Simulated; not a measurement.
Two isomers of C4H6F4: A = `FCC(F)(CF)CF`, B = `CC(F)C(F)(F)CF`.

Calculated with an electronic-structure code (gas phase, PBE0-D4/def2-TZVP geometries, no zero-point term in ΔE). CCSD(T)/CBS is the MP2 limit (def2-TZVPP, def2-QZVPP) plus CCSD(T) − MP2 in def2-TZVPP, frozen cores. DFT in def2-TZVPP. B3LYP here is the variant with VWN-RPA as its local correlation; programs differ in this. One conformer a species, not always the lowest.

(1) Which is lower in electronic energy at CCSD(T)/CBS, and by how much? (Estimate.)

(2) Give E(B) − E(A) in kcal/mol with CCSD(T)/def2-TZVPP, B2PLYP, CCSD(T)/def2-SVP, B3LYP-D4, PBE-D4, LDA (SPW92), PBE0-D4. (Best estimate.)

Largest T1 diagnostic: 0.011.

## Answers

(1) The program gave: B, by 12.0 kcal/mol.

(2) The program gave: CCSD(T)/def2-TZVPP -12.0, B2PLYP -12.0, CCSD(T)/def2-SVP -13.7, B3LYP-D4 -11.7, PBE-D4 -12.3, LDA (SPW92) -13.9, PBE0-D4 -12.5. None reverses the order clearly.

At CCSD(T), def2-SVP lies −1.7 kcal/mol from the extrapolated value and def2-TZVPP +0.0 kcal/mol. Leaving LDA and LC-ωPBE aside and taking each functional with its dispersion term where it has one, the values, not all of them listed here, spread over 2.1 kcal/mol, from r2SCAN-D4 to BLYP-D4. LDA lies −1.4 kcal/mol from PBE without D4.

Wall times of runs on species here (14 atoms): CCSD(T)/def2-SVP single point (2 runs), 6.5 to 16 s each; PBE0-D4/def2-TZVP vibrational analysis, 2.7 min. They ran on one NVIDIA H100 GPU, with 2 threads of AMD EPYC 7R13. The hosts and some GPUs were shared with other jobs. The program was a development build.
